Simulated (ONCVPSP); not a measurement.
## Configuration tests for Cm (Z = 96) (ONCV)

curium (Cm), optimised norm-conserving Vanderbilt (ONCV), made with ONCVPSP 4.0.1 (PBEsol, scalar-relativistic). Core [Xe] 4f14 5d10 5f7, reference 6s2 6p6 6d1.5 7s1.5. Waves: 6s+7s: rc 2.25 bohr, ncon 4, nbas 8, qcut 7 1/bohr, 2 projectors; 6p: rc 2.40 bohr, ncon 3, nbas 7, qcut 5.9 1/bohr, 2 projectors, debl 0.8 Ha; 6d: rc 3.25 bohr, ncon 5, nbas 10, qcut 4.9 1/bohr, 2 projectors, debl 2.3 Ha. Local part: polynomial inside 2.25 bohr (lpopt 5, dvloc0 6 Ha). Core correction: none.

In the p channel the program set the typed energies aside and used -0.940, 0.250 Ha.

Energies are relative to the spin-unpolarised reference configuration 6s2 6p6 6d1.5 7s1.5; without spin polarisation the order of configurations can differ from experiment. Not all tests gave a result: 1 of 4 tests not solved or not reliable.

```tsv
valence configuration	charge	ΔE all-electron (eV)	error AE − PS (meV)
6s2 6p6 6d1 7s2	0	-1.278	+0.7
6s2 6p6 6d1 7s1	+1	5.901	-10
6s2 6p6 6d1 7s0	+2	18.708	-6.2
```

Run time: the ONCVPSP run behind this took 5.3 s (wall time) on one thread (processor not recorded).
